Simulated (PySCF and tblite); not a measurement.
Values are calculated unless marked as measured or tabulated.
5 constitutional isomers of C₃H₅FSi:

| isomer | SMILES |
| --- | --- |
| A | [F:1][C:2]1=[CH:3][SiH2:4][CH2:5]1 |
| B | [CH:1]#[C:2][C@H:3]([F:4])[SiH3:5] |
| C | [F:1][SiH2:2][CH:3]1[CH:4]=[CH:5]1 |
| D | [F:1][C:2]1=[CH:3][C@@H:4]1[SiH3:5] |
| E | [F:1]/[CH:2]=[C:3]1/[CH2:4][SiH2:5]1 |

Protocol: conformer search, at most 6 conformers an isomer, GFN2-xTB geometries, energies TPSS/def2-TZVP (D3(BJ) added where defined), weights at 298.15 K with GFN2-xTB thermal terms. Programs: PySCF with density fitting and tblite.

Equilibrium rotational constants and dipole components of each isomer's leading conformer, in random order:

```json
{"set": "P", "A (MHz)": "10660", "B (MHz)": "2843", "C (MHz)": "2339", "abs μa": "1.25", "abs μb": "0.28", "abs μc (D)": "0.00"}
{"set": "Q", "A (MHz)": "8985", "B (MHz)": "2348", "C (MHz)": "1929", "abs μa": "1.35", "abs μb": "0.91", "abs μc (D)": "0.00"}
{"set": "R", "A (MHz)": "5733", "B (MHz)": "2851", "C (MHz)": "2050", "abs μa": "0.21", "abs μb": "1.43", "abs μc (D)": "0.68"}
{"set": "S", "A (MHz)": "8565", "B (MHz)": "2296", "C (MHz)": "1973", "abs μa": "0.04", "abs μb": "1.05", "abs μc (D)": "0.06"}
{"set": "T", "A (MHz)": "12343", "B (MHz)": "2170", "C (MHz)": "2077", "abs μa": "2.32", "abs μb": "0.58", "abs μc (D)": "0.26"}
```

**Question.** Match sets and isomers.

**Answer.** P is A (Cs), Q is E (Cs), R is B (C1), S is D (C1), T is C (C1).

The whole study took 3.1 min on 1 thread of Arm Neoverse V1, on a host shared with other jobs (rough), peak memory 0.61 GiB, launched as `OMP_NUM_THREADS=1 python ens_run.py task.json out`.
